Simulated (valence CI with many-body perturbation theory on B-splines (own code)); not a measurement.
**E1 line list for Hs CII**

Level of theory: configuration interaction combined with many-body perturbation theory (CI+MBPT): five valence electrons over a frozen Dirac-Fock core [He], radial functions for each j: 9 s, 9 p, 8 d, 6 f, 3 g, 1 h, with the one-electron correlation potential Σ1 (screened to all orders), the two-electron term Σ2, the three-electron term Σ3, Breit, model QED; selected single and double excitations, second order for the rest (own B-spline code, finite nucleus).

No measured spectrum was set against this ion. As an estimate, large intervals hold to a few tenths of a per cent, small ones and those within an open d or f shell to about a per cent. Among the levels kept, up to 1500 cm⁻¹ of a level comes from second order outside the variational space, and about a tenth of that is noise between levels of different J, which matters for small intervals.

Lines 1 to 50 of 271 in falling wavelength, among levels below 251110 × 10³ cm⁻¹, chosen from the strongest by gf and those to the six lowest levels. Wavelengths and rates use the calculated energies. Electric multipoles are in the length gauge, E1 and E2 with the static RPA response of the core. Weak lines are less certain than strong ones. Lines between different terms over intervals too small for the method are left out, as are lines whose strength nearly cancels. The highest levels of a list are the least certain.

Levels are named by their leading jj configuration (3d3/2^4 stands for four electrons in 3d with j = 3/2), which in mixed levels can hold well under half, so a name can repeat and another be missing. Letters in brackets count levels of one name in rising energy.

```tsv
λ vac (Å)	Upper	Lower	A (s⁻¹)	log gf	Branch %
96.54	(2s^2 2p1/2^2 4f7/2) J=7/2	(2s^2 2p1/2^2 4d5/2) J=5/2	2.28e+10	-0.59	0.0
47.41	(2s^2 2p1/2^2 4f5/2) J=5/2	(2s^2 2p1/2^2 4d3/2) J=3/2	1.78e+11	-0.44	0.0
42.24	(2s^2 2p1/2^2 4d5/2) J=5/2	(2s^2 2p1/2^2 4p3/2) J=3/2	4.19e+11	-0.17	0.0
20.32	(2s 2p1/2^2 2p3/2^2) J=5/2	(2s^2 2p1/2 2p3/2^2) J=5/2	4.42e+10	-1.78	0.0
19.87	(2s 2p1/2^2 2p3/2^2) J=5/2	(2s^2 2p1/2 2p3/2^2) J=3/2	5.57e+10	-1.70	0.0
18.37	(2s^2 2p1/2 2p3/2 3d5/2) J=5/2 [a]	(2s^2 2p1/2 2p3/2 3p3/2) J=5/2 [b]	2.48e+11	-1.12	0.0
18.33	(2s^2 2p1/2 2p3/2 3d5/2) J=3/2 [b]	(2s^2 2p1/2 2p3/2 3p3/2) J=1/2 [b]	5.08e+11	-0.99	0.0
17.99	(2s^2 2p1/2 2p3/2 3d5/2) J=1/2	(2s^2 2p1/2 2p3/2 3p3/2) J=1/2 [b]	7.64e+11	-1.13	0.0
17.88	(2s 2p1/2^2 2p3/2^2) J=1/2	(2s^2 2p1/2 2p3/2^2) J=1/2	1.41e+11	-1.87	0.0
17.73	(2s^2 2p1/2 2p3/2 3d5/2) J=7/2 [b]	(2s^2 2p1/2 2p3/2 3p3/2) J=5/2 [b]	1.04e+12	-0.40	0.0
17.66	(2s^2 2p1/2^2 3d5/2) J=5/2	(2s^2 2p1/2^2 3p3/2) J=3/2	1.33e+12	-0.43	0.0
17.62	(2s^2 2p1/2 2p3/2 3d5/2) J=5/2 [b]	(2s^2 2p1/2 2p3/2 3p3/2) J=3/2 [b]	8.72e+11	-0.61	0.0
17.46	(2s^2 2p1/2 2p3/2 3d5/2) J=7/2 [a]	(2s^2 2p1/2 2p3/2 3p3/2) J=5/2 [a]	1.40e+12	-0.29	1.6
17.41	(2s^2 2p1/2 2p3/2 3d5/2) J=9/2	(2s^2 2p1/2 2p3/2 3p3/2) J=7/2	1.38e+12	-0.20	35.4
17.09	(2s^2 2p1/2 2p3/2 3d5/2) J=3/2 [a]	(2s^2 2p1/2 2p3/2 3p3/2) J=1/2 [a]	7.02e+11	-0.91	0.0
17.05	(2s^2 2p1/2 2p3/2 3d5/2) J=5/2 [a]	(2s^2 2p1/2 2p3/2 3p3/2) J=3/2 [a]	9.10e+11	-0.62	0.0
16.50	(2s^2 2p1/2 2p3/2 3d5/2) J=7/2 [b]	(2s^2 2p1/2 2p3/2 3p3/2) J=7/2	3.26e+11	-0.97	0.0
15.98	(2s^2 2p1/2 2p3/2 3d5/2) J=3/2 [b]	(2s^2 2p1/2 2p3/2 3p3/2) J=3/2 [a]	7.48e+11	-0.94	0.0
15.43	(2s 2p1/2^2 2p3/2^2) J=3/2	(2s^2 2p1/2 2p3/2^2) J=5/2	1.75e+11	-1.60	0.0
15.17	(2s 2p1/2^2 2p3/2^2) J=3/2	(2s^2 2p1/2 2p3/2^2) J=3/2	4.73e+10	-2.19	0.0
10.66	(2s^2 2p1/2^2 4d3/2) J=3/2	(2s^2 2p1/2^2 4p1/2) J=1/2	1.96e+13	0.13	2.2
10.47	(2s^2 2p1/2^2 4p3/2) J=3/2	(2s^2 2p1/2^2 4s) J=1/2	2.29e+13	0.18	11.4
4.559	(2s 2p1/2^2 2p3/2 3p3/2) J=5/2 [a]	(2s 2p1/2^2 2p3/2 3s) J=3/2 [b]	5.02e+12	-1.03	0.6
4.484	(2s^2 2p1/2 2p3/2 3d3/2) J=5/2 [b]	(2s^2 2p1/2 2p3/2 3p1/2) J=3/2 [b]	3.83e+13	-0.16	0.4
4.475	(2s^2 2p1/2 2p3/2 3d3/2) J=3/2 [b]	(2s^2 2p1/2 2p3/2 3p1/2) J=3/2 [b]	3.55e+13	-0.37	0.3
4.444	(2s^2 2p1/2 2p3/2 3d3/2) J=1/2 [b]	(2s^2 2p1/2 2p3/2 3p1/2) J=3/2 [b]	4.15e+13	-0.61	0.4
4.432	(2s^2 2p1/2^2 5p1/2) J=1/2	(2s^2 2p1/2^2 4d3/2) J=3/2	7.98e+13	-0.33	15.5
4.405	(2s^2 2p1/2^2 5s) J=1/2	(2s^2 2p1/2^2 4p3/2) J=3/2	1.48e+14	-0.07	21.6
4.393	(2s 2p1/2^2 2p3/2 3d3/2) J=5/2 [a]	(2s 2p1/2^2 2p3/2 3p1/2) J=3/2 [a]	3.05e+13	-0.28	3.2
4.382	(2s 2p1/2^2 2p3/2 3d3/2) J=5/2 [a]	(2s 2p1/2^2 2p3/2 3p1/2) J=5/2	3.50e+13	-0.22	3.7
4.382	(2s^2 2p1/2^2 3d3/2) J=3/2	(2s^2 2p1/2^2 3p1/2) J=1/2	6.56e+13	-0.12	5.1
4.381	(2s 2p1/2^2 2p3/2 3p3/2) J=3/2 [a]	(2s 2p1/2^2 2p3/2 3s) J=3/2 [a]	6.91e+13	-0.10	7.3
4.380	(2s 2p1/2^2 2p3/2 3d3/2) J=3/2 [b]	(2s 2p1/2^2 2p3/2 3p1/2) J=3/2 [b]	2.87e+13	-0.48	1.4
4.380	(2s 2p1/2^2 2p3/2 3d3/2) J=3/2 [b]	(2s 2p1/2^2 2p3/2 3p1/2) J=1/2	3.65e+13	-0.38	1.8
4.375	(2s 2p1/2^2 2p3/2 3d3/2) J=5/2 [b]	(2s 2p1/2^2 2p3/2 3p1/2) J=3/2 [b]	6.64e+13	0.06	4.9
4.374	(2s 2p1/2^2 2p3/2 3d3/2) J=3/2 [a]	(2s 2p1/2^2 2p3/2 3p1/2) J=3/2 [a]	5.27e+13	-0.22	3.0
4.373	(2s 2p1/2^2 2p3/2 3p3/2) J=5/2 [b]	(2s 2p1/2^2 2p3/2 3s) J=3/2 [b]	6.99e+13	0.08	2.4
4.369	(2s^2 2p1/2 2p3/2 3d3/2) J=5/2 [a]	(2s^2 2p1/2 2p3/2 3p1/2) J=5/2	1.73e+13	-0.53	1.9
4.368	(2s 2p1/2^2 2p3/2 3d3/2) J=7/2	(2s 2p1/2^2 2p3/2 3p1/2) J=5/2	6.59e+13	0.18	12.9
4.363	(2s 2p1/2^2 2p3/2 3d3/2) J=3/2 [a]	(2s 2p1/2^2 2p3/2 3p1/2) J=5/2	1.37e+13	-0.81	0.8
4.363	(2s^2 2p1/2 2p3/2 3p3/2) J=1/2 [a]	(2s^2 2p1/2 2p3/2 3s) J=3/2 [b]	2.29e+13	-0.88	19.6
4.360	(2s^2 2p1/2 2p3/2 3d3/2) J=5/2 [a]	(2s^2 2p1/2 2p3/2 3p1/2) J=3/2 [a]	4.88e+13	-0.08	5.5
4.359	(2s^2 2p1/2 2p3/2 3p3/2) J=3/2 [a]	(2s^2 2p1/2 2p3/2 3s) J=3/2 [b]	5.47e+13	-0.20	45.9
4.353	(2s^2 2p1/2 2p3/2 3d3/2) J=3/2 [a]	(2s^2 2p1/2 2p3/2 3p1/2) J=3/2 [a]	2.33e+13	-0.58	0.7
4.351	(2s 2p1/2^2 2p3/2 3d3/2) J=1/2 [a]	(2s 2p1/2^2 2p3/2 3p1/2) J=3/2 [a]	6.76e+13	-0.42	7.6
4.349	(2s^2 2p1/2 2p3/2 3p3/2) J=1/2 [a]	(2s^2 2p1/2 2p3/2 3s) J=1/2	5.58e+13	-0.50	47.7
4.349	(2s^2 2p1/2 2p3/2 3d3/2) J=3/2 [a]	(2s^2 2p1/2 2p3/2 3p1/2) J=1/2	3.70e+13	-0.38	1.2
4.348	(2s^2 2p1/2 2p3/2 3d3/2) J=7/2	(2s^2 2p1/2 2p3/2 3p1/2) J=5/2	6.67e+13	0.18	15.8
4.348	(2s 2p1/2^2 2p3/2 3d3/2) J=1/2 [b]	(2s 2p1/2^2 2p3/2 3p1/2) J=1/2	5.93e+13	-0.47	2.7
4.345	(2s^2 2p1/2 2p3/2 3p3/2) J=3/2 [a]	(2s^2 2p1/2 2p3/2 3s) J=1/2	1.85e+13	-0.68	15.6
```

The calculation behind this took 2.7 min of wall time on one thread of Arm Neoverse V2. The host was shared, so the time is rough.
